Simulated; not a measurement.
Coulomb parameter of the 5f shell of the americium ion Am2+ in the model configuration [Rn] 5f5 6d2, as a second difference U = [E(n + 0.25) + E(n - 0.25) - 2 E(n)] / (0.25)^2 with all orbitals relaxed. "Bare": the charge of the atom changes with n. "Screened": the 6d shell takes up the change at fixed total charge, which measures U(5f,5f) + U(6d,6d) - 2 U(5f,6d). All-electron calculation, scalar-relativistic Kohn-Sham, PBE, spin-unpolarised, spherical densities, point nucleus. Program: a radial shooting solver on a logarithmic mesh with Libxc functionals.

\begin{tabular}{lrr}
case & configuration & E - E(n) (eV) \\ \hline
start & [Rn] 5f5 6d2 & 0.000 \\
bare +0.25 & [Rn] 5f5.25 6d2 & -5.474 \\
bare -0.25 & [Rn] 5f4.75 6d2 & 6.315 \\
screened +0.25 & [Rn] 5f5.25 6d1.75 & -1.867 \\
screened -0.25 & [Rn] 5f4.75 6d2.25 & 2.034 \\
\end{tabular}

U(bare) = 13.462 eV, U(screened by 6d) = 2.675 eV, against the Slater integral F0(5f,5f) = 20.416 eV with frozen orbitals.

Timing: 5 timed runs behind this took 0.19 s of wall time each, on one thread (processor not recorded).
